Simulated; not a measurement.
All-electron atom: Th4+ in [Hg] 6p5.5 7s0.5 (fractional occupations, a model configuration).

Method: scalar-relativistic Kohn-Sham, AM05, spin-polarised, spherical densities, point nucleus; open shells are filled with parallel spins first (spin-orbit coupling, left out, can overturn this in heavy ions); computed with a radial shooting solver on a logarithmic mesh with Libxc functionals.

Energy parts (hartree):
total: -26432.0201
kinetic: 30840.7057
electron-nucleus: -66591.1334
Hartree: 9758.1277
exchange-correlation: -439.7201

Orbitals (lengths in bohr, moments of r in powers of bohr):
orbital,occ.,eigenvalue (hartree),<1/r>,<r^2>,<r>
1s up,1,-4043.265,118.2,0.0002782,0.01409
1s down,1,-4043.264,118.2,0.0002782,0.01409
2s up,1,-750.8971,27.83,0.004170,0.05921
2s down,1,-750.8965,27.83,0.004170,0.05921
2p up,3,-628.4548,23.48,0.003691,0.05488
2p down,3,-628.4540,23.48,0.003691,0.05488
3s up,1,-189.1818,10.27,0.02672,0.1528
3s down,1,-189.1811,10.27,0.02672,0.1528
3p up,3,-155.0179,9.040,0.02845,0.1566
3p down,3,-155.0172,9.040,0.02845,0.1566
3d up,5,-124.4373,8.412,0.02365,0.1422
3d down,5,-124.4366,8.412,0.02365,0.1422
4s up,1,-48.52705,4.474,0.1242,0.3318
4s down,1,-48.52601,4.474,0.1242,0.3318
4p up,3,-37.36079,3.952,0.1444,0.3567
4p down,3,-37.35966,3.952,0.1444,0.3567
4d up,5,-25.81026,3.570,0.1583,0.3708
4d down,5,-25.80902,3.570,0.1582,0.3708
4f up,7,-13.43498,3.221,0.1610,0.3702
4f down,7,-13.43369,3.221,0.1610,0.3702
5s up,1,-11.72491,2.000,0.5423,0.6967
5s down,1,-11.72238,2.000,0.5423,0.6966
5p up,3,-8.31263,1.728,0.6902,0.7843
5p down,3,-8.30990,1.728,0.6899,0.7842
5d up,5,-4.64853,1.424,0.9755,0.9271
5d down,5,-4.64420,1.425,0.9739,0.9264
6s up,1,-2.96571,0.8718,2.533,1.509
6s down,1,-2.95053,0.8735,2.524,1.506
6p up,3,-2.09553,0.7194,3.595,1.796
6p down,2.5,-2.07664,0.7215,3.576,1.791
6d up,0,-1.21419,0.5293,6.479,2.404
6d down,0,-1.19008,0.5309,6.468,2.401
7s up,0.5,-1.11738,0.4135,10.73,3.114
7s down,0,-1.09263,0.4104,10.90,3.137
7p up,0,-0.86608,0.3472,15.17,3.700

The highest occupied level is 7s up at -30.405 eV. The configuration is held as typed, so some empty levels lie below it. Summed over all electrons, <r^2> = 50.56 bohr^2, which gives a Langevin (diamagnetic) susceptibility term of -40 x 10^-6 cm^3/mol.

Cost: the run behind this needed 0.46 s of wall time on one thread (processor not recorded).
